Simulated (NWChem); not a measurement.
|  | SMILES | formula | geometry optimised at |
|---|---|---|---|
| A | [Cl][Bi]([TeH])[TeH] | BiH2Te2Cl | PBE0/def2-SVP |
| B | [F][Sr][SH] | SrHSF | PBE0/def2-SVP |
| C | [Se](C)I | CH3ISe | PBE0/def2-SVP |
| D | [CH3][SbH2] | CH5Sb | PBE0/def2-SVP |

Problem. Rank by dipole moment, lowest first, as NWChem gives it at MN15/def2-SVP; def2 core potentials past Kr. Flexible species stand in one conformer each, which need not be the lowest.

Solution. D (0.66 D), C (1.75 D), A (2.92 D), B (6.69 D)
